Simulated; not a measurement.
Results of a calculation; reference values are marked as such.
Lr4+, 99 electrons, occupied as [Rn] 5f13. Level of theory: Dirac Kohn-Sham, LDA (Slater exchange, Perdew-Wang correlation), spin-unpolarised, spherical densities, point nucleus; open shells are shared between the two j in proportion to 2j + 1 (a radial shooting solver on a logarithmic mesh with Libxc functionals).

Unscreened Slater integrals over Kohn-Sham orbitals (cm^-1). Large and small components are both included.

integral          value
F0(5f7/2,5f7/2)  205870
F2(5f7/2,5f7/2)  102670
F4(5f7/2,5f7/2)   67334
F6(5f7/2,5f7/2)   49569
F0(5f7/2,5f5/2)  208690
F2(5f7/2,5f5/2)  104100
F4(5f7/2,5f5/2)   68306
G2(5f7/2,5f5/2)  103890
G4(5f7/2,5f5/2)   68193
G6(5f7/2,5f5/2)   50223
F0(5f7/2,6p3/2)  151500
F2(5f7/2,6p3/2)   62787
G2(5f7/2,6p3/2)   35803
G4(5f7/2,6p3/2)   27235
F0(5f7/2,6p1/2)  172230
G4(5f7/2,6p1/2)   40904
F0(5f5/2,5f5/2)  211630
F2(5f5/2,5f5/2)  105690
F4(5f5/2,5f5/2)   69409
F0(5f5/2,6p3/2)  152460
F2(5f5/2,6p3/2)   61902
G2(5f5/2,6p3/2)   33819
G4(5f5/2,6p3/2)   25956
F0(5f5/2,6p1/2)  173690
G2(5f5/2,6p1/2)   53779
F0(6p3/2,6p3/2)  130760
F2(6p3/2,6p3/2)   71915
F0(6p3/2,6p1/2)  140940
G2(6p3/2,6p1/2)   69571
F0(6p1/2,6p1/2)  155430

The calculation behind this took 0.2 s of wall time on one thread of Arm Neoverse V2. The host was shared, so the time is rough.
